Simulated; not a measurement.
Relaxation path of HfOF2 (start shape: T-shaped, trans F/O). Calculation: PBE0-D3(BJ)/def2-TZVP with def2 ECPs, restricted as run.

```xyz
4

Hf    -0.5780     0.0000     0.0376
O     -0.5780     0.0000     2.1990
F     -0.5780     0.0000    -2.2743
F      1.7339     0.0000     0.0376
```
Charge 0, spin multiplicity 1.

Energy above the end point at the optimiser's evaluations (trial steps that it rejected included):

```csv
evaluation,kcal/mol
1,136.03
2,55.04
3,27.53
4,11.52
5,3.53
6,1.75
7,1.67
8,1.66
9,1.41
10,0.76
11,0.09
12,0.00
13,0.00
```

Distances along the way (Å):

```json
[
 {"evaluation": "1", "Hf1–O2": "2.16", "Hf1–F4": "2.31", "Hf1–F3": "2.31"},
 {"evaluation": "3", "Hf1–O2": "1.74", "Hf1–F4": "1.82", "Hf1–F3": "2.10"},
 {"evaluation": "5", "Hf1–O2": "1.78", "Hf1–F4": "1.90", "Hf1–F3": "1.94"},
 {"evaluation": "8", "Hf1–O2": "1.76", "Hf1–F4": "1.94", "Hf1–F3": "1.94"},
 {"evaluation": "10", "Hf1–O2": "1.76", "Hf1–F4": "1.97", "Hf1–F3": "1.96"},
 {"evaluation": "13", "Hf1–O2": "1.75", "Hf1–F4": "1.93", "Hf1–F3": "1.93"}
]
```

Outcome: the intended bonds are there, in a shape that is pyramidal, angles summing to 338°; minimum (Cs). The run left the plane of its flat start without a push: numerical noise or an electronic solution of lower symmetry broke it. Spin–orbit coupling is left out, which matters for heavy atoms.
